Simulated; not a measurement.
Species: At2.5+. Configuration: [Xe] 4f14 5d10 6p(up 1.5, down 1.5) 6s(up 0.75, down 0.75) (fractional occupations, a model configuration).

All-electron calculation, scalar-relativistic Kohn-Sham, PBEsol, spin-polarised, spherical densities, finite nucleus; Fermi nuclear charge, rms radius 5.5391 fm. Program: a radial shooting solver on a logarithmic mesh with Libxc functionals.

Energy parts (hartree):
part                       energy
total                 -22852.2015
kinetic                26086.0874
electron-nucleus      -57173.1906
Hartree                 8639.2097
exchange-correlation    -404.3079

Orbitals (lengths in bohr, moments of r in powers of bohr; r(90%) holds 90 % of the orbital's charge):
| orbital | occ. | eigenvalue (hartree) | r(90%) | <r^4> | <r> | <1/r> |
|---|---|---|---|---|---|---|
| 1s | 2 | -3522.454 | 0.0281 | 2.957e-07 | 0.01529 | 107.2 |
| 2s | 2 | -639.4409 | 0.100 | 0.00004201 | 0.06433 | 25.20 |
| 2p | 6 | -544.3061 | 0.0961 | 0.00003571 | 0.05883 | 21.86 |
| 3s | 2 | -156.7293 | 0.244 | 0.001497 | 0.1660 | 9.334 |
| 3p | 6 | -129.7246 | 0.252 | 0.001699 | 0.1685 | 8.371 |
| 3d | 10 | -103.3617 | 0.237 | 0.001305 | 0.1528 | 7.833 |
| 4s | 2 | -37.61794 | 0.520 | 0.03189 | 0.3634 | 4.039 |
| 4p | 6 | -28.76879 | 0.562 | 0.04315 | 0.3885 | 3.612 |
| 4d | 10 | -18.89605 | 0.604 | 0.05660 | 0.4065 | 3.255 |
| 4f | 14 | -8.09257 | 0.657 | 0.08082 | 0.4177 | 2.883 |
| 5s | 2 | -7.78582 | 1.12 | 0.6879 | 0.7883 | 1.743 |
| 5p | 6 | -5.22813 | 1.28 | 1.180 | 0.8941 | 1.501 |
| 5d | 10 | -2.38322 | 1.65 | 3.220 | 1.114 | 1.177 |
| 6s | 1.5 | -1.57247 | 2.65 | 21.53 | 1.859 | 0.6946 |
| 6p | 3 | -1.03258 | 3.29 | 50.33 | 2.286 | 0.5552 |

The highest occupied level is 6p at -28.098 eV. Summed over all electrons, <r^2> = 51.06 bohr^2, which gives a Langevin (diamagnetic) susceptibility term of -40.4 x 10^-6 cm^3/mol. The electron density at the nucleus is 3.801e+06 e/bohr^3 (large components only).

The run behind this took 0.38 s on one thread (processor not recorded).
